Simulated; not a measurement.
Harmonic frequencies (cm⁻¹) at PBE0-D4/def2-TZVP from the program: 81, 90, 97, 111, 111, 394, 419, 446, 446.

Which molecule is it?
A. `BrC(Br)=C(Br)Br`
B. `C=NO`
C. `[Cl][Nb]([Cl])([Cl])[Cl]`•
D. `CC(Br)(Br)Br`

C.

Wall-clock times of runs on species here: PBE0-D4/def2-TZVP vibrational analysis (4 runs), 16 s to 1.8 min each. They ran on 2 to 4 threads of AMD EPYC 7R13 or Arm Neoverse V1, plus one NVIDIA H100 GPU for 3 of the runs. Shared hosts and GPUs; development build.
